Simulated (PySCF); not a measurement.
C2H10BGeNO2.
Atom-mapped SMILES: `[CH3:1][N:2]([CH3:3])[GeH2:4][B:5]([OH:6])[OH:7]` (hydrogens: H8, H9, H10 on C1; H11, H12, H13 on C3; H14, H15 on Ge4; H16 on O6; H17 on O7)

Level: PBE0/pcSseg-1 and CAM-B3LYP/def2-SVPD in PySCF, non-relativistic, on one gas-phase PBE0-D3(BJ)/def2-SVP geometry that isn't relaxed in the solvent. The solvent is an IEF-PCM continuum (Bondi radii, 1.10 Å for H, scaled by 1.2). The model holds no explicit solvent molecules, cavitation or dispersion. Spin–orbit coupling is left out although an atom past zinc is present.

Gas phase at PBE0/pcSseg-1: HOMO -5.77 eV, LUMO -0.05 eV, dipole 1.82 D.

Task: What does the continuum do to the energy, the frontier levels and the dipole at PBE0/pcSseg-1 in chloroform and dimethylsulfoxide?

Result: 
```tsv
solvent	ε	E(solvent) − E(gas) (kcal/mol)	polarisation term (kcal/mol)	distortion of the solute (kcal/mol)	HOMO (eV)	LUMO (eV)	dipole (D)
chloroform	4.711	-5.33	-5.69	0.36	-5.84	0.03	2.19
dimethylsulfoxide	46.83	-7.61	-8.37	0.76	-5.90	0.05	2.37
```

The polarisation term is half the interaction of the solute with the surface charges that it induces; the rest is the cost of distorting the solute's density. The sum is the electrostatic part of solvation alone. From chloroform to dimethylsulfoxide the lowering changes by a factor 1.43, Onsager's factor (ε − 1)/(2ε + 1) by 1.36 and ε itself by 9.9.

Task: Which radius a makes the point-dipole formula ΔE = −[(ε − 1)/(2ε + 1)]·μ²/a³ give the value in dimethylsulfoxide, with the gas-phase dipole?

Result: μ = 0.717 au and |ΔE| = 0.01212 Eh give a = 1.45 Å; the farthest nucleus lies 3.62 Å from the centroid of the nuclei, so such a sphere wouldn't even hold the nuclei. The formula assumes a rigid point dipole at the centre of a sphere.

Task: Which ESP-fitted charges (PBE0/pcSseg-1) respond most in chloroform (means over atoms taken as equivalent)?

Result: 
```json
{"atoms": "N2", "environment": "nitrogen bonded to 2 C and Ge", "gas (e)": "-0.124", "solvent (e)": "-0.169", "change": "-0.045"}
{"atoms": "B5", "environment": "three-coordinate boron", "gas (e)": "+0.604", "solvent (e)": "+0.643", "change": "+0.039"}
{"atoms": "O6/O7", "environment": "boron-bound oxygen", "gas (e)": "-0.667", "solvent (e)": "-0.704", "change": "-0.037"}
{"atoms": "H16/H17", "environment": "hydroxyl hydrogen", "gas (e)": "+0.437", "solvent (e)": "+0.464", "change": "+0.027"}
{"atoms": "Ge4", "environment": "germanium bonded to B, N and 2 H", "gas (e)": "-0.024", "solvent (e)": "-0.018", "change": "+0.006"}
{"atoms": "H8 (×6)", "environment": "methyl hydrogen", "gas (e)": "+0.148", "solvent (e)": "+0.152", "change": "+0.004"}
```

Task: Which Mayer bond orders change most in chloroform?

Result: 
```
  bond  length (Å)    gas  solvent  change
 B5–O7       1.363  1.219    1.230  +0.011
N2–Ge4       1.850  0.842    0.832  -0.010
O6–H16       0.967  0.920    0.910  -0.010
O7–H17       0.961  0.932    0.922  -0.010
 C1–N2       1.440  0.972    0.968  -0.004
 N2–C3       1.441  0.969    0.967  -0.002
Ge4–B5       2.090  0.869    0.871  +0.002
 C1–H8       1.102  0.967    0.966  -0.001
```

Gas phase at CAM-B3LYP/def2-SVPD: HOMO -7.19 eV, LUMO 0.45 eV, dipole 1.75 D.

Task: What does the continuum do to the energy, the frontier levels and the dipole at CAM-B3LYP/def2-SVPD in chloroform?

Result: 
| solvent | ε | E(solvent) − E(gas) (kcal/mol) | polarisation term (kcal/mol) | distortion of the solute (kcal/mol) | HOMO (eV) | LUMO (eV) | dipole (D) |
| --- | --- | --- | --- | --- | --- | --- | --- |
| chloroform | 4.711 | -5.18 | -5.60 | 0.42 | -7.23 | 0.69 | 2.15 |

Task: How does the static polarisability (CAM-B3LYP/def2-SVPD, frozen core, with the continuum's full static response) change?

Result: 
| medium | isotropic (au) | principal values (au) | ⟨r²⟩ of the electrons (bohr²) |
| --- | --- | --- | --- |
| gas | 87.7 | 80.1, 86.8, 96.3 | 1251.0 |
| chloroform | 107.7 | 99.6, 108.3, 115.1 | 1250.6 |

The isotropic value in chloroform is 1.23 times the gas-phase one; no cavity-field correction is applied. ⟨r²⟩ is taken about the centre of nuclear charge.

Time: 30 s wall; peak memory 1.2 GiB. Hardware: Arm Neoverse V2, one thread, no GPU, shared host. This is the whole shielding run at PBE0/pcSseg-1 in dimethylsulfoxide, SCF included.

The values belong to the conformer `[CH3:1][N:2]([CH3:3])[GeH2:4][B:5]([OH:6])[OH:7]`: C1–N2–Ge4–B5 -62°, N2–Ge4–B5–O6 -29°, H–O6–B5–Ge4 179°, H–O7–B5–Ge4 -1°.
